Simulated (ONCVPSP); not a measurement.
# Fr, ONCV: configuration errors across variants

| Property | Result |
| --- | --- |
| Element | francium (Fr) |
| Generator | ONCVPSP 4.0.1 |
| Type | optimised norm-conserving Vanderbilt (ONCV) |
| Functional | PBEsol |
| Relativity | scalar-relativistic |
| Frozen core | [Xe] 4f14 5d10 |
| Valence charge | 9 |
| Reference configuration | 6s2 6p6 7s1 |
| Partial waves | 6s+7s: rc 3.15 bohr, ncon 4, nbas 8, qcut 4.8 1/bohr, 3 projectors, debl 2.9 Ha; 6p: rc 2.75 bohr, ncon 5, nbas 10, qcut 5.1 1/bohr, 2 projectors, debl 3.5 Ha; d scattering state at 0.11 Ha: rc 3.45 bohr, ncon 4, nbas 7, qcut 2.4 1/bohr, 2 projectors, debl 0.3 Ha |
| Local potential | polynomial inside 2.15 bohr (lpopt 3, dvloc0 3 Ha) |
| Core correction | polynomial model core, fcfact 0.25 |

In the d channel the program set the typed energies aside and used 0.050, 0.350 Ha.

All-electron excitation energies from the reference (eV): (1) 6s2 6p6 7s0 3.971; (2) 6s2 6p6 7s0.5 1.521; (3) 6s2 6p6 7s0 7p1 1.593; (4) 6s2 6p5 7s1 16.319.

A true bound ghost makes a file unfit for plane-wave use even where its test errors are small: the radial tests pick states by their node count and pass the ghost by.

Errors AE − PS in meV (a dash: test not solved or not reliable):

```csv
change,(1),(2),(3),(4),bound ghosts,GHOST(+) flags above zero
base,-0.7,-0.2,+0.5,-16,none,none
"all radii but the core radius scaled by about 0.78 (s 2.44, p 2.14, d 2.68 bohr); local potential polynomial inside 1.66 bohr (lpopt 3, dvloc0 3 Ha)",-0.4,-0.1,+0.4,-15,none,s
"all radii but the core radius scaled by about 0.84 (s 2.64, p 2.32, d 2.90 bohr); local potential polynomial inside 1.80 bohr (lpopt 3, dvloc0 3 Ha)",-0.5,-0.1,+0.3,-15,none,s
"all radii but the core radius scaled by about 0.90 (s 2.84, p 2.48, d 3.12 bohr); local potential polynomial inside 1.94 bohr (lpopt 3, dvloc0 3 Ha)",-0.6,-0.2,+0.3,-15,none,s
"all radii but the core radius scaled by about 0.96 (s 3.04, p 2.66, d 3.32 bohr); local potential polynomial inside 2.08 bohr (lpopt 3, dvloc0 3 Ha)",-0.7,-0.2,+0.4,-15,none,none
"all radii but the core radius scaled by about 1.03 (s 3.26, p 2.84, d 3.56 bohr); local potential polynomial inside 2.22 bohr (lpopt 3, dvloc0 3 Ha)",-0.8,-0.2,+0.6,-16,none,none
"all radii but the core radius scaled by about 1.07 (s 3.38, p 2.94, d 3.70 bohr); local potential polynomial inside 2.30 bohr (lpopt 3, dvloc0 3 Ha)",-0.8,-0.2,+0.8,-17,none,d
"all radii but the core radius scaled by about 1.13 (s 3.56, p 3.10, d 3.90 bohr); local potential polynomial inside 2.42 bohr (lpopt 3, dvloc0 3 Ha)",-0.9,-0.2,+0.8,-18,none,none
"all radii but the core radius scaled by about 1.24 (s 3.92, p 3.42, d 4.28 bohr); local potential polynomial inside 2.68 bohr (lpopt 3, dvloc0 3 Ha)",-0.7,-0.2,+9.2,-19,none,s
"all radii but the core radius scaled by about 1.31 (s 4.12, p 3.60, d 4.52 bohr); local potential polynomial inside 2.82 bohr (lpopt 3, dvloc0 3 Ha)",-0.9,-0.2,+4.6,-24,s,none
```

Question: Give the same row for: all radii but the core radius scaled by about 1.19 (s 3.74, p 3.28, d 4.10 bohr); local potential polynomial inside 2.56 bohr (lpopt 3, dvloc0 3 Ha).

Answer: -1.2, -0.2, -16, -28; bound ghosts: none; GHOST(+) flags above zero: none.

Timing: 11 timed runs behind this took 5.1 to 7.1 s of wall time each (median 5.5 s), on one thread (processor not recorded).
